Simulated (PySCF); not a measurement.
A PySCF script (with the pyscf-properties extension) for the NMR shieldings of SMILES [SiH3][GeH2][GeH2][SH], Ge2H8SSi, on a GFN2-xTB geometry:

```python
import basis_set_exchange as bse
import numpy as np
from pyscf import gto, dft
from pyscf.prop import nmr

atoms = """
Si    2.480488   -0.075011   -0.085692
Ge    0.250466    0.641217   -0.314641
Ge   -1.559051   -0.816316    0.342516
S    -3.576148   -0.001164   -0.068902
H     2.504837   -1.450690    0.411376
H     3.163556    0.800176    0.865524
H     3.156378   -0.012053   -1.380338
H    -0.108090    1.092450   -1.719614
H    -0.028776    1.935763    0.436212
H    -1.569549   -2.174951   -0.339027
H    -1.523319   -1.205038    1.820742
H    -3.189594    1.264932    0.005817
"""
names = dict.fromkeys(["Si", "Ge", "S", "H"], "pcSseg-1")
basis = {el: gto.basis.parse(bse.get_basis(n, elements=[el], fmt="nwchem")) for el, n in names.items()}
mol = gto.M(atom=atoms, basis=basis, charge=0, verbose=0)
mf = dft.RKS(mol, xc="PBE0")
mf.grids.level = 2
mf.grids.alignment = dft.numint.BLKSIZE   # the property module wants whole blocks of grid points
mf.conv_tol = 1e-9
mf.kernel()

calc = nmr.RKS(mf)   # GIAO
C = mf.mo_coeff
Co = C[:, mf.mo_occ > 0]
resp = mf.gen_response(singlet=True, hermi=2)
def vind(x):   # induced exchange potential for any number of trial vectors
    d = np.einsum("pi,xij,qj->xpq", C, 2 * x.reshape(-1, C.shape[1], Co.shape[1]), Co, optimize=True)
    return np.einsum("xpq,pi,qj->xij", resp(d - d.transpose(0, 2, 1)), C, Co, optimize=True).ravel()
mo1, _ = nmr.rhf.solve_mo1(calc, with_cphf=vind)
sigma = calc.kernel(mo1)
for i, s in enumerate(sigma):   # ppm
    print("%2d %-2s %9.2f" % (i, mol.atom_pure_symbol(i), np.trace(s) / 3))
```

**Question.** What are the results?

**Answer.** 
```
 0 Si    460.49
 1 Ge   1701.36
 2 Ge   1492.29
 3 S     778.94
 4 H      28.16
 5 H      27.96
 6 H      27.96
 7 H      28.27
 8 H      28.34
 9 H      27.07
10 H      26.70
11 H      31.98
```

These numbers come from an equivalent density-fitted implementation of the same equations, which agrees with the script to about 0.01 ppm for H and up to a few tenths of a ppm for heavy atoms, so last digits may differ.

Relativistic effects, spin–orbit coupling among them, are left out; they matter for Ge and for the light atoms bonded to it.

Size and cost of the density-fitted run: 170 basis functions, 34 s wall time on 1 thread of an Arm Neoverse V1, shared host; peak memory 0.77 GiB.
